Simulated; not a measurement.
Results of a calculation; reference values are marked as such.
Hs+, configuration [Rn] 5f14 6d5 7s2. Code: a radial shooting solver on a logarithmic mesh with Libxc functionals. Model: Dirac Kohn-Sham, exchange-only LDA, spin-unpolarised, spherical densities, point nucleus; open shells are shared between the two j in proportion to 2j + 1.

Spin-orbit splittings of the eigenvalues, e(l+1/2) - e(l-1/2), with zeta = 2 splitting/(2l+1) and mean radii in bohr:

shell	occ.	splitting (eV)	zeta (eV)	<r> j=l-1/2	<r> j=l+1/2
2p	6	8857	5905	0.03384	0.04656
3p	6	2125	1416	0.1056	0.1283
3d	10	378.0	151.2	0.1095	0.1158
4p	6	596.4	397.6	0.2404	0.2825
4d	10	99.49	39.80	0.2743	0.2857
4f	14	28.81	8.232	0.2656	0.2710
5p	6	166.2	110.8	0.4974	0.5826
5d	10	23.84	9.535	0.6226	0.6495
5f	14	4.493	1.284	0.7941	0.8150
6p	6	30.85	20.56	1.111	1.360
6d	5	2.122	0.8488	1.893	2.038

Time and hardware: the run behind this took 0.22 s of wall time on one thread of Arm Neoverse V2. The host was shared, so the time is rough.
